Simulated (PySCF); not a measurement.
Distorted geometries of Ac(SH)3

Ac(SH)3 (singlet). PySCF 2.14.0, RKS BP86, Ac Stuttgart RSC 1997 with ECP60, S def2-SVP, H def2-SVP; non-relativistic Hamiltonian with scalar-relativistic core potentials where named; density fitting; no spin-orbit coupling. Relaxed geometry:

```xyz
7

Ac    0.0000    0.0000    0.1435
S     2.5971    0.4041    1.0781
H     2.6694   -0.8524    1.6130
S    -1.6485    2.0471    1.0781
H    -0.5965    2.7380    1.6130
S    -0.9486   -2.4512    1.0781
H    -2.0729   -1.8856    1.6130
```

Task: Order these distorted geometries by energy above the relaxed one, lowest first.
A.
```xyz
7

Ac    0.2586    0.0448    0.2030
S     2.7677    0.3061    1.1693
H     2.8017   -0.7752    1.6210
S    -1.7510    2.0460    0.8457
H    -0.5910    2.6562    1.6016
S    -1.2199   -2.2405    1.1114
H    -2.2661   -2.0374    1.6648
```
B.
```xyz
7

Ac    0.1128    0.0231    0.0864
S     2.5802    0.2475    1.0114
H     2.5593   -0.9087    1.6713
S    -1.5885    2.1669    1.0611
H    -0.5396    2.8581    1.7040
S    -0.9486   -2.3648    1.0252
H    -2.1755   -2.0222    1.6573
```
C.
```xyz
7

Ac    0.0673   -0.1621   -0.0664
S     2.4107    0.3464    1.2075
H     2.7090   -0.7931    1.5174
S    -1.3802    1.9612    1.0243
H    -0.6087    2.8041    1.5199
S    -0.9675   -2.2745    1.1801
H    -2.2306   -1.8820    1.8340
```

Result: B (0.24 eV), C (0.92 eV), A (1.61 eV).

Task: Which forces (eV/Å) act in the one that lies 0.24 eV up?

Result: 
```
Ac  -1.92  0.47 -0.26
S    1.34  0.92  0.09
H    0.00 -0.81  0.45
S    1.17 -0.01  0.19
H   -0.71 -0.48 -0.45
S   -0.97  0.07  0.56
H    1.09 -0.16 -0.59
```
Forces carry noise of the integration grid, about 0.01 to 0.03 eV/Å.

Run times: 4 timed runs behind this (inputs of 7 atoms) took 7.6 s to 2.6 min of wall time each, on 4 threads of Arm Neoverse V1. The hosts were shared, so the times are rough.
